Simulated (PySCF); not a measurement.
An EPR job on `[H]/[C]=C1/C[C@@H]1[O][GeH3]` [radical].

Method: UKS B3LYP, def2-TZVP with a decontracted core on Ge, pcH-1 on C H O, non-relativistic, mean-field spin-orbit, GIAO (PySCF 2.14.0). Geometry: GFN2-xTB. The input is one job of a driver script: a line of settings, then coordinates in Å.

Command:
```bash
OMP_NUM_THREADS=1 python probes_run.py task.json out
```

Input:
```
{"job": {"kind": "epr", "basis": "pcH-1"}, "charge": 0, "multiplicity": 2}
C     -1.634358     0.724965     1.592831
C     -1.232528     0.523599     0.413368
C     -1.255886    -0.239611    -0.849132
C     -0.232275     0.845309    -0.710122
O      1.105287     0.598844    -0.533946
Ge     1.858474    -0.818247     0.184442
H     -1.448832     1.361225     2.422775
H     -0.898850    -1.263135    -0.808797
H     -2.081480    -0.080729    -1.529457
H     -0.387853     1.783992    -1.233184
H      1.212661    -1.130366     1.500607
H      1.737409    -1.989863    -0.753754
H      3.253841    -0.315496     0.286641
```

Output:
```
UKS, coarse grid
  cycle   1  E = -2308.62022242  |g| = 1.42e+00
  cycle   2  E = -2308.34906330  |g| = 1.29e+00
  cycle   3  E = -2308.67856615  |g| = 5.79e-01
  cycle   4  E = -2308.77635052  |g| = 1.72e-01
  cycle   5  E = -2308.78450329  |g| = 3.86e-02
  cycle   6  E = -2308.78497136  |g| = 1.76e-02
  cycle   7  E = -2308.78513675  |g| = 4.47e-03
  cycle   8  E = -2308.78515346  |g| = 2.21e-03
  cycle   9  E = -2308.78515867  |g| = 1.03e-03
  cycle  10  E = -2308.78516039  |g| = 6.11e-04
UKS, final grid
  cycle   1  E = -2308.78517726  |g| = 4.65e-04
  cycle   2  E = -2308.78517730  |g| = 5.86e-04
  cycle   3  E = -2308.78517745  |g| = 1.50e-04
  cycle   4  E = -2308.78517747  |g| = 1.13e-04
  cycle   5  E = -2308.78517750  |g| = 4.76e-05
  cycle   6  E = -2308.78517750  |g| = 1.97e-05
E = -2308.78517750 Eh   <S^2> = 0.7597 (exact 0.7500)
g shifts (ppm)      1          2          3
  rmc          -163       -163       -163
  gc             17         21        -11
  oz_so        -839        157       1221
  total        -985         15       1047
hyperfine (MHz)  atom isotope    a_iso     a_fc   dipolar eigenvalues
    0   13C     243.06     243.18    -70.72    -52.42    123.14
    1   13C     -32.91     -32.90    -16.15     -1.43     17.58
    2   13C      52.92      52.91     -8.24     -7.77     16.01
    3   13C      73.05      73.06    -19.82    -19.09     38.91
    4   17O      -2.03      -2.04    -12.06      5.54      6.52
    5  73Ge       0.16       0.17     -0.14      0.00      0.14
    6    1H      38.03      38.03    -28.33     -5.23     33.56
    7    1H      -3.80      -3.80     -4.17     -1.21      5.38
    8    1H       2.67       2.66     -4.12     -0.92      5.04
    9    1H      -1.86      -1.87     -8.41     -1.63     10.04
   10    1H       4.03       4.03     -1.66     -0.97      2.64
   11    1H       2.69       2.69     -0.81     -0.61      1.42
   12    1H      -0.63      -0.63     -0.79     -0.56      1.35
```

rmc, gc and oz_so are the mass-correction, gauge-correction and orbital-Zeeman/spin–orbit parts of the g shift along its three principal axes; a_iso is the isotropic hyperfine coupling and a_fc its Fermi-contact part. Atoms in this output count from 0.

Q: How far is ⟨S²⟩ from the pure-spin value?

A: S = 0.5 gives S(S+1) = 0.75; the run has 0.7597, 0.0097 more.

Q: Get g_iso from the total shifts.

A: Their mean is 26 ppm; added to g_e = 2.002319 it gives 2.00235.

Summary of the converged run: ⟨S²⟩ 0.760; g_iso 2.0023.

Isolated species at its GFN2-xTB geometry (one conformer only). Scalar relativity, which matters for contact couplings of copper and heavier atoms, is left out.

Q: Estimate the wall time. Hardware: one thread, Arm Neoverse V2 (aarch64), shared host. And the peak memory of the process?

A: About 1.8 min (density and orbital grids were written too), with 1.1 GiB resident at the peak, the Python interpreter and its libraries included.
Labels such as C1 count atoms from 1, the log's own numbers from 0.
